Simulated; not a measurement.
The aim was a calculation of I3Si (SMILES I[Si](I)I), doublet, geometry from GFN2-xTB (all electrons, no relativity) with WB97X/STO-3G.

The program was given this input:
Input:
```yaml
crystal:
  periodic: [false, false, false]
  atoms:
    - {symbol: I, position_ang: [-1.93127252, -1.33453319, -0.03701836]}
    - {symbol: Si, position_ang: [0.01593701, -0.00484828, 0.77588505]}
    - {symbol: I, position_ang: [2.11920502, -1.00358043, -0.11814888]}
    - {symbol: I, position_ang: [-0.19214227, 2.33939430, -0.04978353]}
basis:
  gaussian:
    orbitals: STO-3G
hamiltonian:
  xc: {name: wB97X}
total_charge: 1
magnetization: {spin_polarized: true, initial_magnetization: 1}
```

It wrote (shortened):

```
Error: a molecule whose nuclei and cores have a total charge of 173 cannot have a net charge of 1 together with 1 unpaired electrons
```

**Question.** Find the mistake and give the fix.

**Answer.** The charge was typed as 1. The program stops before any SCF cycle: `Error: a molecule whose nuclei and cores have a total charge of 173 cannot have a net charge of 1 together with 1 unpaired electrons`. Mend: total_charge 0.
```diff
   xc: {name: wB97X}
-total_charge: 1
 magnetization: {spin_polarized: true, initial_magnetization: 1}
```
The mended run converges to -20845.28765 Eh.
